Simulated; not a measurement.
Values are calculated unless marked as measured or tabulated.
Ba3+, 53 electrons, occupied as [Kr] 4d8 5s2 5p5 6s2 (not the ground configuration).

Level of theory: Dirac Kohn-Sham, BLYP, spin-unpolarised, spherical densities, point nucleus; open shells are shared between the two j in proportion to 2j + 1 (a radial shooting solver on a logarithmic mesh with Libxc functionals).

Energy parts (hartree):
total: -8130.3418
kinetic: 8681.5495
electron-nucleus: -19671.4589
Hartree: 3056.0568
exchange-correlation: -196.4893

Orbitals (lengths in bohr, moments of r in powers of bohr):
orbital     occ.  eigenvalue (hartree)      <r^4>
1s1/2          2             -1370.620  2.074e-06
2s1/2          2             -218.5005  0.0003456
2p1/2          2             -205.9627  0.0002187
2p3/2          4             -191.9284  0.0002684
3s1/2          2             -47.84837    0.01435
3p1/2          2             -42.59071    0.01347
3p3/2          4             -39.87395    0.01574
3d3/2          4             -30.65734    0.01230
3d5/2          6             -30.07746    0.01291
4s1/2          2             -10.95984     0.3637
4p1/2          2              -9.03014     0.4271
4p3/2          4              -8.44284     0.4937
4d3/2        3.2              -5.27166     0.7465
4d5/2        4.8              -5.16814     0.7806
5s1/2          2              -2.62450      9.026
5p1/2    1.66667              -2.04532      13.25
5p3/2    3.33333              -1.93692      15.26
6s1/2          2              -0.88464      183.9

The highest occupied level is 6s1/2 at -24.072 eV. Summed over all electrons, <r^2> = 55.59 bohr^2, which gives a Langevin (diamagnetic) susceptibility term of -44 x 10^-6 cm^3/mol. The density falls to 0.001 e/bohr^3 at r = 4.61 bohr.

Time and hardware: the run behind this took 0.18 s on one thread (processor not recorded).
